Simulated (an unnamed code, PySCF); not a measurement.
Al2(mu-Br)2(H)4 (Al2Br2H4), SMILES [AlH2][Br].[AlH2][Br] (of the two monomers; the molecule is their bridged dimer), neutral, multiplicity 1. Atoms are numbered in the order given.

```xyz
8

Al     1.7086     0.0000    -0.0127
Al    -1.7086     0.0000    -0.0127
Br     0.0000    -1.7878     0.0060
H      2.4175     0.0000     1.3963
H      2.3856     0.0000    -1.4373
Br     0.0000     1.7878     0.0060
H     -2.4175     0.0000     1.3963
H     -2.3856     0.0000    -1.4373
```

The structure is a stationary point at PBE0-D3(BJ)/def2-SVP. The isomer is the one that the SMILES or the coordinates give; other isomers of the formula were not compared.

Two levels are set side by side: PBE-D3(BJ)/def2-SVP (unnamed code) and PBE0-D3(BJ)/def2-SVP (unnamed code). Each level has its own optimised geometry; the coordinates shown are those of the second. Frequencies come from the Hessian of PySCF at each geometry. Differences are taken from unrounded values.

```json
[
 {"quantity": "mean bond length (Å)", "PBE0-D3(BJ)": "2.025"},
 {"quantity": "bond Al1–Br3 (Å)", "PBE0-D3(BJ)": "2.473"},
 {"quantity": "bond Al1–Br6 (Å)", "PBE0-D3(BJ)": "2.473"},
 {"quantity": "bond Al2–Br3 (Å)", "PBE0-D3(BJ)": "2.473"},
 {"quantity": "bond Al2–Br6 (Å)", "PBE0-D3(BJ)": "2.473"},
 {"quantity": "bond Al1–H4 (Å)", "PBE0-D3(BJ)": "1.577"},
 {"quantity": "bond Al1–H5 (Å)", "PBE0-D3(BJ)": "1.577"},
 {"quantity": "bond Al2–H7 (Å)", "PBE0-D3(BJ)": "1.577"},
 {"quantity": "bond Al2–H8 (Å)", "PBE0-D3(BJ)": "1.577"},
 {"quantity": "highest harmonic wavenumber (cm⁻¹)", "PBE0-D3(BJ)": "1992"},
 {"quantity": "mean harmonic wavenumber (cm⁻¹)", "PBE0-D3(BJ)": "761"},
 {"quantity": "zero-point energy (kcal/mol)", "PBE0-D3(BJ)": "19.59"}
]
```

**Question.** What does PBE-D3(BJ) give, and how far is it from PBE0-D3(BJ)? (The exact figures need the calculation; the answer reports its results.)

**Answer.** 
```
quantity                            PBE-D3(BJ)  PBE-D3(BJ) minus PBE0-D3(BJ)
----------------------------------  ----------  ----------------------------
mean bond length (Å)                     2.039                         0.014
bond Al1–Br3 (Å)                         2.490                         0.017
bond Al1–Br6 (Å)                         2.490                         0.017
bond Al2–Br3 (Å)                         2.490                         0.017
bond Al2–Br6 (Å)                         2.490                         0.017
bond Al1–H4 (Å)                          1.588                         0.011
bond Al1–H5 (Å)                          1.588                         0.011
bond Al2–H7 (Å)                          1.588                         0.011
bond Al2–H8 (Å)                          1.588                         0.011
highest harmonic wavenumber (cm⁻¹)        1931                           -61
mean harmonic wavenumber (cm⁻¹)            737                           -25
zero-point energy (kcal/mol)             18.96                         -0.63
```

Exact exchange shortens and stiffens bonds; PBE has none. Differences between two approximate levels are no errors against the true value.
